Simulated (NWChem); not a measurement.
Isomers of C₄H₄N₂, each optimised at B3LYP/6-31G* with NWChem, gas phase unless a solvent is named. Flexible species stand in one conformer each, which need not be the lowest. Pople sets run with spherical d functions. Relative energies count from the lowest isomer at each level and are electronic, without zero-point energy, on those geometries.

A: C=C1C=NC=N1
B: C(CCC#N)#N
C: C=C=C(N)C#N
D: C=C1N=CC=N1

| quantity | A | B | C | D |
|---|---|---|---|---|
| relative energy, B3LYP/6-31G* (kcal/mol) | 11.1 | 0.0 | 35.6 | 9.9 |
| relative energy, PW6B95/def2-TZVP (kcal/mol) | 10.9 | 0.0 | 32.2 | 10.1 |
| dipole (D), B3LYP/6-31G* | 2.54 | 0.00 | 4.45 | 0.47 |
| orbital gap (eV), B3LYP/6-31G* | 4.76 | 9.19 | 5.54 | 4.96 |
